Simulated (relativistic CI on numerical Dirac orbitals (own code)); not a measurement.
# Cn108+: computed level list

Method of calculation: Dirac-Coulomb-Breit CI, KLI orbitals optimised for each configuration, model QED (radiative potential, 1s self-energy scaled to tabulated hydrogen-like ionisation energies up to Z = 110 and extrapolated), unscaled Slater integrals (own radial code, finite nucleus).

Configurations in the expansion (outside the closed core 1s2): 2s2, 2s.2p, 2p2, 2p.3s, 2p.3p, 2s.3s, 2s.3p, 2s.3d, 2s.4s, 2s.4p, 2s.4d, 2s.4f, 3s2, 3s.3p, 3p2. Levels of other configurations are missing.

```tsv
No.	Configuration	Term	J	E (eV)	%	Landé g	Lifetime (s)
1	2s2	1S	0	0.0	98		
2	2s.2p	3P°	0	288.2	100		
3	2s.2p	3P°	1	326.2	67	1.195	1.69e-10
4	2p2	3P	0	847.9	66		7.56e-12
5	2s.2p	3P°	2	11835.0	100	1.399	1.62e-13
6	2s.2p	1P°	1	12005.0	67	1.087	7.87e-16
7	2p2	3P	1	12284.1	100	1.426	1.04e-15
8	2p2	1D	2	12292.2	66	1.066	1.07e-15
9	2p2	3P	2	23894.3	66	1.244	5.29e-16
10	2p2	1S	0	24019.6	67		5.07e-16
11	2s.3s	3S	1	31675.0	100	1.900	3.33e-16
12	2s.3s	1S	0	31758.4	99		4.01e-16
13	2s.3p	3P°	1	31800.7	65	1.232	2.50e-16
14	2s.3p	3P°	0	31812.9	100		2.34e-14
15	2p.3s	3P°	0	32022.9	100		4.25e-16
16	2p.3s	3P°	1	32025.8	65	1.233	3.63e-16
17	2p.3p	3D	1	32068.4	74	0.565	1.63e-16
18	2p.3p	3P	0	32211.3	66		1.56e-16
19	2s.3p	3P°	2	35240.2	100	1.435	4.87e-15
20	2s.3p	1P°	1	35255.8	67	1.152	4.52e-16
21	2s.3d	3D	2	35289.1	62	1.038	8.27e-17
22	2s.3d	3D	1	35289.3	100	0.487	8.73e-17
23	2p.3p	3D	2	35556.3	50	1.101	7.47e-16
24	2p.3p	3P	1	35560.1	50	1.485	6.19e-16
25	2s.3d	3D	3	35995.8	100	1.279	1.10e-16
26	2s.3d	1D	2	36021.5	62	1.045	1.08e-16
27	2s.4s	3S	1	42168.7	100	1.915	5.35e-16
28	2s.4s	1S	0	42198.4	100		5.64e-16
29	2s.4p	3P°	1	42216.1	67	1.246	3.92e-16
30	2s.4p	3P°	0	42219.7	100		1.02e-15
```

Energies count from the lowest computed level; ° marks odd parity; lifetimes are radiative, by E1, M1, E2, M2 decay to levels of this space only; some are left blank where a channel outside the calculation adds to the decay or the decay crosses a small, uncertain gap.

The mean weight of the leading LS term, summed over parents, in these 30 levels is 81 %, and that of the leading jj configuration (from the same eigenvectors) 100 %, so jj coupling describes them better and the LS labels are nominal.

At this charge energies of transitions that change n are usually good to better than 1 %, and those within a shell (Δn = 0) to a few per cent.

LS names give the leading component of a level, which can be under half, so a name can repeat, a term be missing and a line seem to break the LS rules.

The run behind this took 0.44 s of wall time on one thread (processor not recorded).
